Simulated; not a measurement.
The numbers below are computed, except where a source is named.
Problem. Coulomb parameter of the 5f shell of the curium ion Cm3+ in the model configuration [Rn] 5f6 7s1, as a second difference U = [E(n + 0.25) + E(n - 0.25) - 2 E(n)] / (0.25)^2 with all orbitals relaxed. "Bare": the charge of the atom changes with n. "Screened": the 7s shell takes up the change at fixed total charge, which measures U(5f,5f) + U(7s,7s) - 2 U(5f,7s). Code: a radial shooting solver on a logarithmic mesh with Libxc functionals. Model: Dirac Kohn-Sham, PBE, spin-unpolarised, spherical densities, finite nucleus; open shells are shared between the two j in proportion to 2j + 1; Fermi nuclear charge, rms radius 5.8153 fm. Estimate both.

Solution. U(bare) = 15.272 eV, U(screened by 7s) = 4.450 eV.

Run times: 5 timed runs behind this took 0.22 s of wall time each, on one thread (processor not recorded).
